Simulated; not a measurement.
Values are calculated unless marked as measured or tabulated.
Species: Cu I. Configuration: [Ar] 3d10 4s1. Code: a radial shooting solver on a logarithmic mesh with Libxc functionals. Model: non-relativistic Kohn-Sham, r2SCAN, spin-polarised, spherical densities, point nucleus; open shells are filled with parallel spins first; meta-GGA in the generalised Kohn-Sham scheme.

Normalised radial functions P(r) = r R(r), r in bohr:

```
   r/bohr * 3p up (the largest magnitude, 1.23, reaches the edge; | marks zero)
 0.003459                             *
 0.004541                             *
 0.006008                             *
 0.007886                             *
  0.01043                             |*
  0.01381                             |*
  0.01812                             |*
  0.02398                             | *
  0.03172                             |   *
  0.04164                             |     *
   0.0551                             |       *
   0.0729                             |          *
  0.09569                             |            *
   0.1266                             |             *
   0.1662                             |           *
   0.2199                             |     *
   0.2909                         *   |
   0.3819             *               |
   0.5053    *                        |
   0.6685  *                          |
   0.8775       *                     |
    1.161               *             |
    1.536                      *      |
    2.016                           * |
    2.668                            *|
    3.502                             *
    4.634                             *
    6.131                             *
    8.047                             *
    10.65                             *
```

3p up: eigenvalue -73.208 eV, 1 radial node at r = 0.262 bohr, <r> = 0.755 bohr, 90 % of the charge inside 1.17 bohr.

Run time: the run behind this took 0.22 s of wall time on one thread (processor not recorded).
